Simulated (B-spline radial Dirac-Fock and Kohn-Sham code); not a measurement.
## Auger parameter of seaborgium: the L3 level and its strongest L3-MM line

These are calculated numbers from a radial B-spline solver; the model is multi-electron Dirac-Fock with separately optimised hole states, Breit and Lamb-shift corrections added in first order. The modified Auger parameter α′ is the binding energy plus the kinetic energy of the Auger electron; it does not depend on the energy zero. For free ions it tends to fall with charge, since less charge screens the final holes.

```
species          configuration  binding 2p3/2 (eV)  Auger line  kinetic (eV)  α′ (eV)
     Sg      [Rn] 5f14 6d4 7s2             23923.1    M4M5 J=4       12853.3  36776.3
     Sg  [Rn] 5f14 6d3 7s2 7p1             23926.8    M4M5 J=4       12849.1  36775.9
     Sg      [Rn] 5f14 6d5 7s1             23921.3    M4M5 J=4       12855.5  36776.9
    Sg⁺      [Rn] 5f14 6d3 7s2             23933.5    M4M5 J=4       12841.1  36774.6
   Sg²⁺      [Rn] 5f14 6d3 7s1             23943.0    M4M5 J=4       12830.6  36773.6
   Sg³⁺          [Rn] 5f14 6d3             23953.2    M4M5 J=4       12819.4  36772.7
   Sg⁴⁺          [Rn] 5f14 6d2             23967.0    M4M5 J=4       12804.7  36771.6
   Sg⁵⁺          [Rn] 5f14 6d1             23981.7    M4M5 J=4       12789.1  36770.7
   Sg⁶⁺              [Rn] 5f14             23997.2    M4M5 J=4       12772.7  36769.9
   Sg⁷⁺              [Rn] 5f13             24022.6    M4M5 J=4       12745.0  36767.6
   Sg⁸⁺              [Rn] 5f12             24049.1    M4M5 J=4       12716.2  36765.3
```

Of two of the runs behind this, the shorter needed 89 s of wall time and the longer 1.8 min, on one thread of Arm Neoverse N1 or Intel Xeon Platinum 8259CL (Skylake/Cascade Lake). The hosts were shared, so the times are rough.
